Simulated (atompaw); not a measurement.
**manganese: PAW (atompaw) pseudisation with PBEsol, scalar-relativistic reference atom.**

atompaw 4.2.0.5 input, output lines left out:

```
Mn 25
GGA-PBESOL scalarrelativistic loggrid 1500 logderivrange -6 5 276
4 4 3 0 0 0
4 1 0
3 2 5
0 0 0
c
c
c
v
c
v
v
v
2
2.90 2.80 2.55 2.20
y
2.1
n
n
y
3.8
n
custom polynom vanderbiltortho gaussian
3 0 troulliermartins
2.90
2.90
1.45
2.90
1.30
1.30
```

All-electron outer shells of the reference configuration (PBEsol, scalar-relativistic, ld1.x):

```
shell  level (eV)  outermost node (bohr)  outermost maximum (bohr)
   2p     -629.76                      –                      0.19
   3s      -85.64                   0.34                      0.74
   3p      -54.48                   0.31                      0.75
   3d       -6.79                      –                      0.76
   4s       -5.12                   1.05                      2.51
   4p       -1.35                   1.16                      3.38
```

(1) Does the generator finish with these settings?

Results:

(1) No. atompaw 4.2.0.5 stopped with "atompaw: The overlap operator has at least one negative eigenvalue!": the overlap operator built from these waves and projectors is not positive definite.

The atompaw run behind this lasted 6.5 s of wall time on one thread (processor not recorded).
